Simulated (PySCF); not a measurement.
An unknown is described by computed data only.

Elements present: C, Cl, H and Si. Monoisotopic mass: 193.9626 u.

- 13C NMR: chemical shifts (computed TMS as zero) by class: 118.9 (1 C), 77.5 (1 C), 6.2 (1 C) ppm [GIAO PBE0/pcSseg-1]
- 1H NMR: chemical shifts (computed TMS as zero) by class: 4.67 (2 H), 3.78 (6 H), 2.04 (3 H) ppm [GIAO PBE0/pcSseg-1]
- NMR, other nuclei: isotropic shieldings of nuclei other than C and H, by class: 366 (1 Si), 442 (1 Si), 455 (2 Si), 1053 (1 Cl) ppm [GIAO PBE0/pcSseg-1]
- Rotational structure: rotational constants A, B, C: 0.987, 0.448, 0.448 GHz [GFN2-xTB]
- Dipole: 3.13 D [PBE0/pcSseg-1]

Gas-phase values; electronic properties from PySCF, density fitting. Levels stand in brackets. One conformer (not necessarily the lowest) at the GFN2-xTB geometry, without solvent, vibrations or thermal averaging. NMR classes are plain means over equivalent atoms (diastereotopic ones count apart unless rotation or inversion swaps them), as if these changed places fast.

Q: Which formula fits the mass and the elements?

A: C3H11ClSi4 (calculated 193.9626). No other formula that holds each of these elements comes within 0.0003 u with a fitting electron parity and a possible valence count.

Q: What is the compound? Reason from the data.

A: Numbering: `[CH3:1][C:2]#[C:3][SiH2:4][Si:5]([SiH3:6])([SiH3:7])[Cl:8]`. Its formula, C3H11ClSi4, gives 2 degrees of unsaturation: 0 rings and 2 π bonds in the structure found. 3 carbons fall into 3 classes; from least to most shielded: alkyne carbon [C2] (118.9 ppm), alkyne carbon [C3] (77.5 ppm), propargylic carbon [C1] (6.2 ppm). Hydrogen classes from least to most shielded: 2 H on an SiH2 silicon, Si4 (4.67 ppm), 6 H on 2 SiH3 silicons, Si6/Si7 (3.78 ppm), 3 H on a propargylic carbon, C1 (2.04 ppm). The other shieldings belong to: 366 ppm, chlorine-bound silicon [Si5]; 442 ppm, SiH2 silicon [Si4]; 455 ppm, SiH3 silicon [Si6/Si7]; 1053 ppm, silicon-bound chlorine [Cl8]. By its constants the optimised geometry is a nearly prolate symmetric top. Structure: `CC#C[SiH2][Si]([SiH3])([SiH3])Cl`. The assignments are read from this structure; whether some other isomer fits the data as well wasn't checked.

The values belong to the conformer `[CH3:1][C:2]#[C:3][SiH2:4][Si:5]([SiH3:6])([SiH3:7])[Cl:8]`: C3–Si4–Si5–Si6 65°.

The PBE0/pcSseg-1 NMR shielding run behind this (19 atoms in its input) took 52 s on one thread of Arm Neoverse V1, with a peak memory of 1.1 GiB. The host was shared, so the time is rough.
